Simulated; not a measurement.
Question: The actinium ion Ac3+, [Rn]. All-electron calculation, non-relativistic Kohn-Sham, LDA (Slater exchange, Perdew-Wang correlation), spin-polarised, spherical densities, point nucleus. Program: a radial shooting solver on a logarithmic mesh with Libxc functionals. Every spin shell is full or empty, so the densities are truly spherical. Functionals are evaluated on that one density, not self-consistently. Rank these exchange functionals by their error against the exact value of the orbitals, and give that value: LDA, B88, revPBE, RPBE, PW86, WC, SOGGA, APBE, revTPSS, SCAN, r2SCAN, MS2.

Answer: Exact: -407.837 hartree. From best to worst, with 100 (|E| - |E exact|)/|E exact| (equal figures are ties): SCAN 0.00, B88 +0.02, APBE +0.18, r2SCAN -0.24, RPBE -0.27, revPBE -0.30, PW86 -0.47, WC -0.63, MS2 -0.71, revTPSS -0.93, SOGGA -1.77, LDA -3.67.

Cost: the run behind this took 0.32 s of wall time on one thread (processor not recorded).
